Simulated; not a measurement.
C4H9Cl3OTi⁻, that is Ti(OtBu)Cl3 with one electron more. Charge -1, multiplicity 2. Geometry PBE-D4/def2-SVP, that of the neutral singlet; atoms count from 1.

```xyz
18

Ti    1.116   -1.278    1.917
O     0.440   -0.059    0.888
C    -0.214    0.368   -0.330
C    -1.148   -0.766   -0.769
C    -0.989    1.644    0.013
C     0.892    0.625   -1.358
H    -1.697   -0.476   -1.686
H    -0.567   -1.685   -0.983
H    -1.884   -0.996    0.026
H    -1.748    1.442    0.794
H    -1.507    2.025   -0.889
H    -0.304    2.431    0.383
H     1.492   -0.292   -1.514
H     1.566    1.433   -1.013
H     0.448    0.928   -2.327
Cl    2.423   -0.340    3.420
Cl    2.237   -2.632    0.586
Cl   -0.556   -2.372    2.840
```

Problem. Estimate the Mulliken populations from the PBE0/def2-TZVP orbitals of the program.

Solution. 
```json
{"atom": "Ti1", "charge (e)": "1.08", "spin (α − β)": "0.97", "d electrons": "2.45"}
{"atom": "O2", "charge (e)": "-0.56", "spin (α − β)": "-0.01", "d electrons": "–"}
{"atom": "C3", "charge (e)": "0.22", "spin (α − β)": "0.00", "d electrons": "–"}
{"atom": "C4", "charge (e)": "-0.37", "spin (α − β)": "0.00", "d electrons": "–"}
{"atom": "C5", "charge (e)": "-0.35", "spin (α − β)": "0.00", "d electrons": "–"}
{"atom": "C6", "charge (e)": "-0.37", "spin (α − β)": "0.00", "d electrons": "–"}
{"atom": "H7", "charge (e)": "0.08", "spin (α − β)": "0.00", "d electrons": "–"}
{"atom": "H8", "charge (e)": "0.14", "spin (α − β)": "0.00", "d electrons": "–"}
{"atom": "H9", "charge (e)": "0.13", "spin (α − β)": "0.00", "d electrons": "–"}
{"atom": "H10", "charge (e)": "0.12", "spin (α − β)": "0.00", "d electrons": "–"}
{"atom": "H11", "charge (e)": "0.08", "spin (α − β)": "0.00", "d electrons": "–"}
{"atom": "H12", "charge (e)": "0.11", "spin (α − β)": "0.00", "d electrons": "–"}
{"atom": "H13", "charge (e)": "0.14", "spin (α − β)": "0.00", "d electrons": "–"}
{"atom": "H14", "charge (e)": "0.11", "spin (α − β)": "0.00", "d electrons": "–"}
{"atom": "H15", "charge (e)": "0.08", "spin (α − β)": "0.00", "d electrons": "–"}
{"atom": "Cl16", "charge (e)": "-0.53", "spin (α − β)": "0.00", "d electrons": "–"}
{"atom": "Cl17", "charge (e)": "-0.56", "spin (α − β)": "0.02", "d electrons": "–"}
{"atom": "Cl18", "charge (e)": "-0.56", "spin (α − β)": "0.02", "d electrons": "–"}
```
Mulliken values depend strongly on the basis.

Problem. Where does the spin sit?

Solution. Summed by element: Ti 0.97, O -0.01, C 0.00, H 0.00, Cl 0.03, of 1 unpaired in all. Largest on single atoms: Ti1 0.97, Cl18 0.02, Cl17 0.02.

Problem. And the Mayer bond orders between heavy atoms (over 0.3)?

Solution. Ti1–O2 0.96 (1.73 Å); Ti1–Cl16 0.85 (2.20 Å); Ti1–Cl17 0.79 (2.20 Å); Ti1–Cl18 0.81 (2.20 Å); O2–C3 0.98 (1.45 Å); C3–C4 0.98 (1.53 Å); C3–C5 0.95 (1.53 Å); C3–C6 0.97 (1.53 Å).
